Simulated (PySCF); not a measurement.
Proton affinity of `C#CC[P@](C)(=O)[O-]` ([C4H6O2P]-), site by site

System: `C#CC[P@](C)(=O)[O-]` ([C4H6O2P]-). Optimised structure (Å), atoms numbered from 1:
```
C     2.0665    0.6225   -1.6268
C     1.5257   -0.0966   -0.8083
C     0.8412   -0.9325    0.1482
P    -0.5026   -0.1104    1.2129
C    -1.6541    0.5364   -0.0763
O     0.1275    1.0576    1.9256
O    -1.1633   -1.2694    1.9195
H     2.5393    1.2811   -2.3280
H     1.5442   -1.3170    0.9058
H     0.3780   -1.8037   -0.3427
H    -2.0893   -0.2818   -0.6707
H    -2.4670    1.0573    0.4536
H    -1.1448    1.2549   -0.7360
```

These are calculated values, ωB97X-D3(BJ)/ma-def2-SVP in PySCF (grid level 2) at geometries from PBE0-D3(BJ)/def2-SVP. Zero-point and thermal terms (298.15 K, 1 bar) come from unscaled GFN2-xTB harmonic frequencies, with soft modes damped to free rotors in the entropy. These were taken at the GFN2-xTB minima.

```tsv
site	product	PA / kcal/mol	GB / kcal/mol
O6 (oxygen on the pnictogen)	C#CCP(C)([O-])=[OH+]	336.3	329.4
```

PA is −ΔH and GB is −ΔG of B + H⁺ → BH⁺ in the gas phase. Sites whose products fell apart, merged with another or lost in a GFN2-xTB screen aren't listed.

In dichloromethane the product from O6 is solvated 46.1 kcal/mol less strongly than the parent (electrostatics only).

In acetone the product from O6 is solvated 49.6 kcal/mol less strongly than the parent (electrostatics only).

Known limits: structures of the anions come from def2-SVP, which lacks diffuse functions; ma-def2-SVP is a small basis, whose errors can reach tens of kJ/mol.

Structures, frequencies and single points took 2.8 min of wall time on 1 thread of Intel Xeon 6975P-C (shared host), launched as `OMP_NUM_THREADS=1 python redox_run.py task.json out`.
